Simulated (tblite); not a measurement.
Species: C5H10Cl2Si.
Atom-mapped SMILES: `[CH2:1]=[CH:2][SiH2:3][C@:4]([CH3:5])([Cl:6])[CH2:7][Cl:8]` (hydrogens: H9, H10 on C1; H11 on C2; H12, H13 on Si3; H14, H15, H16 on C5; H17, H18 on C7)

Computed geometry: GFN2-xTB, gas phase.

Q: Give the optimised bond lengths and angles.

A: 
```
                  bond  length (pm)   order
                 C1=C2        132.4  double
                C2–Si3        187.9  single
                Si3–C4        193.2  single
                 C4–C5        151.5  single
                C4–Cl6        180.7  single
                 C4–C7        151.4  single
                C7–Cl8        177.5  single
                 C1–H9        107.8  single
                C1–H10        108.0  single
                C2–H11        108.4  single
               Si3–H12        146.4  single
               Si3–H13        146.2  single
C5–H14, C5–H15, C5–H16        108.8  single
                C7–H17        109.2  single
                C7–H18        109.0  single
```

Bonds in one row agree within 1 pm and their mean is given. Orders are formal, as drawn. A selection of angles:
```
     angle  degrees
 C1–C2–Si3    124.7
 C2–Si3–C4    106.5
 Si3–C4–C5    113.2
Si3–C4–Cl6    105.8
 Si3–C4–C7    112.6
 C5–C4–Cl6    108.0
  C5–C4–C7    111.5
 Cl6–C4–C7    105.1
 C4–C7–Cl8    109.3
```

Dihedral angles: C1–C2–Si3–C4 108° (anticlinal); C2–Si3–C4–C5 -172° (antiperiplanar); Si3–C4–C7–Cl8 -56° (synclinal).

The 2 C–Cl bonds span 1.775 Å (C7–Cl8, drawn single) to 1.807 Å (C4–Cl6, drawn single), a spread of 0.032 Å. Si3 (SiH2 silicon) is distorted tetrahedral (angles from 105.7° to 112.6°). Of the pairs four or more bonds apart, Cl8···H16 is among the closest relative to their van der Waals radii: 2.83 Å, 96 % of the sum of Bondi's values. The C–Si distances run from 1.879 Å (C2–Si3, drawn single) to 1.932 Å (Si3–C4, drawn single), a spread of 0.053 Å. The 3 C–C bonds span 1.324 Å (C1=C2, drawn double) to 1.515 Å (C4–C5, drawn single), a spread of 0.191 Å.

Point group: C1 (no symmetry element, even within 0.4 Å). Its GFN2-xTB frequencies are all real (lowest 34 cm⁻¹). The numbers are those of one conformer. 3 starts were optimised and ended at 0.00, 2.43 and 2.56 kcal/mol (GFN2-xTB); the lowest of these is shown.

Wall time of the runs with 18 atoms in the input: GFN2-xTB harmonic vibrations run, 0.9 s; GFN2-xTB geometry optimisation, 1.1 s. They ran on one thread of Arm Neoverse V1. The times give a sense of scale, and aren't a controlled comparison. The hosts were shared with other jobs.
